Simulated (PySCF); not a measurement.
**Ionisation energy along the 9-electron series**

Calculated with PySCF 2.14 and a two-component X2C-1e Hamiltonian (Gaussian nucleus, no Breit or QED terms), each ion in its own even-tempered basis scaled to its charge; GMP2 freezes nothing and drops the highest virtual spinors. Values in eV. NIST values: (m) measured, (s) semi-empirical, (t) theoretical.

```json
{"ion": "Fr⁷⁸⁺", "configuration": "[He] 2s2 2p5", "GHF (spin-free)": "23565.6", "GMP2 (spin-free)": "23567.4", "GHF (screened spin-orbit)": "22758.0", "GMP2 (screened spin-orbit)": "22759.7", "NIST": "22730 ± 120 (t)"}
{"ion": "Ac⁸⁰⁺", "configuration": "[He] 2s2 2p5", "GHF (spin-free)": "24810.5", "GMP2 (spin-free)": "24812.3", "GHF (screened spin-orbit)": "23918.5", "GMP2 (screened spin-orbit)": "23920.3", "NIST": "23890 ± 150 (t)"}
```

Q: Fill in the row of Ra⁷⁹⁺.

A: configuration: [He] 2s2 2p5; GHF (spin-free): 24183.4; GMP2 (spin-free): 24185.2; GHF (screened spin-orbit): 23334.4; GMP2 (screened spin-orbit): 23336.2; NIST: 23300 ± 140 (t).
